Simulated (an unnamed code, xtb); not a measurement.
PBE-D3(BJ) against CCSD(T) for BH2(CH3), multiplicity 1. Each level is taken at its own relaxed geometries (xtb for GFN-FF, GFN2-xTB; the unnamed code for the rest; where no basis is named, def2-TZVP; correlated levels with the program's default frozen cores; DFT functionals carry a dispersion term only where D3 is named; B3LYP without a tag has the VWN-RPA local term).

The structure compared is the lowest at CCSD(T) among those that both levels reach and that pass the checks made (modes over 15 cm⁻¹, clear bonding, no singlet with degenerate open orbitals and, where defined, T1 under 0.022 for singlets or 0.03 for open shells and <S²> within 0.1 of the pure value). Its geometry at CCSD(T):

```xyz
7

B      0.4432     0.7677     0.0138
H      1.6399     0.7832    -0.0395
H     -0.1417     1.8118    -0.0395
C     -0.3367    -0.5832     0.0643
H     -0.4848    -0.8397    -1.0019
H      0.2169    -1.4184     0.5013
H     -1.3368    -0.5214     0.5013
```
Charge 0, spin multiplicity 1.

```json
[
 {"quantity": "Cs saddle (mode on H atoms) above the Cs minimum (kcal/mol)", "GFN-FF": "-", "GFN2-xTB": "0.0", "B3LYP/6-31G*": "0.1", "HF/6-31G*": "0.1", "HF/STO-3G": "0.0", "PBE-D3(BJ)": "(withheld)", "MP2": "0.2", "CCSD(T)": "0.2"},
 {"quantity": "mean B–H bond (Å)", "GFN-FF": "1.168", "GFN2-xTB": "1.170", "B3LYP/6-31G*": "1.199", "HF/6-31G*": "1.193", "HF/STO-3G": "1.162", "PBE-D3(BJ)": "(withheld)", "MP2": "1.194", "CCSD(T)": "1.198"},
 {"quantity": "mean C–B bond (Å)", "GFN-FF": "1.556", "GFN2-xTB": "1.565", "B3LYP/6-31G*": "1.560", "HF/6-31G*": "1.574", "HF/STO-3G": "1.570", "PBE-D3(BJ)": "(withheld)", "MP2": "1.556", "CCSD(T)": "1.561"},
 {"quantity": "mean C–H bond (Å)", "GFN-FF": "1.088", "GFN2-xTB": "1.089", "B3LYP/6-31G*": "1.099", "HF/6-31G*": "1.088", "HF/STO-3G": "1.085", "PBE-D3(BJ)": "(withheld)", "MP2": "1.094", "CCSD(T)": "1.098"},
 {"quantity": "highest mode (cm⁻¹)", "GFN-FF": "-", "GFN2-xTB": "3034", "B3LYP/6-31G*": "3128", "HF/6-31G*": "3272", "HF/STO-3G": "3753", "PBE-D3(BJ)": "(withheld)", "MP2": "3188", "CCSD(T)": "3127"},
 {"quantity": "harmonic zero-point energy (kcal/mol)", "GFN-FF": "-", "GFN2-xTB": "34.59", "B3LYP/6-31G*": "35.21", "HF/6-31G*": "37.17", "HF/STO-3G": "42.66", "PBE-D3(BJ)": "(withheld)", "MP2": "35.47", "CCSD(T)": "35.02"}
]
```

Q: Estimate the withheld PBE-D3(BJ) values from the levels shown.

A: 
- Cs saddle (mode on H atoms) above the Cs minimum (kcal/mol), PBE-D3(BJ): 0.2
- mean B–H bond (Å), PBE-D3(BJ): 1.205
- mean C–B bond (Å), PBE-D3(BJ): 1.551
- mean C–H bond (Å), PBE-D3(BJ): 1.104
- highest mode (cm⁻¹), PBE-D3(BJ): 3062
- harmonic zero-point energy (kcal/mol), PBE-D3(BJ): 33.94

PBE-D3(BJ) − CCSD(T): Cs saddle (mode on H atoms) above the Cs minimum (kcal/mol) 0.0; mean B–H bond (Å) +0.007; mean C–B bond (Å) -0.010; mean C–H bond (Å) +0.006; highest mode (cm⁻¹) -65; harmonic zero-point energy (kcal/mol) -1.08.

A dash: that level gave no like point that passes the checks, or, for GFN-FF, its modes and saddle points are not compared.

Energy differences are electronic, without zero-point terms. The ab initio and DFT runs are restricted. CCSD(T) started from a stationary point reached with frozen-core MP2/def2-TZVP. Only some starts were tried; other isomers or loose complexes may lie lower. Modes are matched by rank, not by symmetry. 

CCSD(T) is a level with limits of its own, so these are differences from it and not errors. Differences are taken before rounding.
GFN-FF builds its bonding topology from the geometry at which each relaxation starts.
Bonds are judged by distance (1.2 times the sum of covalent radii, 1.32 for bridging hydrogen, 1.5 where pieces are held stiffly; atoms across a flat four-ring of two O, N, S or halogen bridges, and doubly bridged s-block atoms, are not joined).
